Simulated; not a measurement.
## A basis-limit estimate, worked out

The pair of Cl⁻ (SMILES [Cl-], atom 1) and CO2 (SMILES O=C=O, atoms 2–4), both closed shells, in one local arrangement (a lower one may exist), relaxed at PBE0-D4/def2-TZVPD:

```xyz
4
angstrom
Cl 0.0965 0.0289 -2.1396
O 0.7005 -0.9014 0.7812
C -0.0280 -0.0084 0.6199
O -0.7691 0.8809 0.7387
```

Both fragments are computed in the basis of the whole pair.

Computed with an electronic-structure code (basis: def2-TZVPPD and def2-QZVPPD); correlated methods freeze the cores.

Energies in eV:

| quantity | pair | first fragment | second fragment |
| --- | --- | --- | --- |
| Hartree–Fock, triple zeta (X = 3) | -17613.56865 | -12505.39475 | -5107.84169 |
| Hartree–Fock, quadruple zeta (X = 4) | -17614.10221 | -12505.71721 | -5108.04801 |
| MP2 correlation, X = 3 | -22.04637 | -5.57281 | -16.41425 |
| MP2 correlation, X = 4 | -23.80409 | -6.11933 | -17.60033 |
| CCSD(T) correlation, X = 3 | -23.25050 | -6.24693 | -16.94303 |

Problem. Work out the interaction energy at the basis limit: extrapolate Hartree–Fock as E(X) = E∞ + A exp(−7.88 √X) and the MP2 correlation as E(X) = E∞ + B X^−2.97 (the exponents that Neese and Valeev fitted for def2-TZVPP and QZVPP, reused here for the diffuse sets), then add CCSD(T) − MP2 in triple zeta.

Solution. Each step is linear, so take the differences first (pair − first fragment − second fragment): Hartree–Fock -0.33221 (X = 3) and -0.33699 (X = 4); MP2 correlation -0.05931 and -0.08443; CCSD(T) correlation -0.06054.
Two points give E∞ = E(4) + w [E(4) − E(3)], with w = 1/(exp(7.88 (2 − √3)) − 1) = 0.1377 for Hartree–Fock and w = 1/((4/3)^2.97 − 1) = 0.7407 for the correlation.
Hartree–Fock: -0.33699 + 0.1377 × (-0.00478) = -0.3376 eV.
MP2 correlation: -0.08443 + 0.7407 × (-0.02512) = -0.1030 eV.
CCSD(T) − MP2: -0.06054 − (-0.05931) = -0.0012 eV.
Sum: -0.3376 + (-0.1030) + (-0.0012) = -0.4418 eV, or -10.19 kcal/mol. Plain CCSD(T) in triple zeta gives -0.3927 eV, so the larger basis shifts the result by -0.0491 eV.

T1 diagnostic: at most 0.020.

For scale, one of the runs: CCSD(T)/def2-TZVPPD, 168 basis functions, launched by `dft run in.yaml --threads 2 --pin off --events-out ev --progress --plain --max-ram 5222MiB`. Hardware: 2 CPU threads of an Intel Xeon 6975P-C, shared host. Wall time 10 s; peak host memory 1.1 GiB.
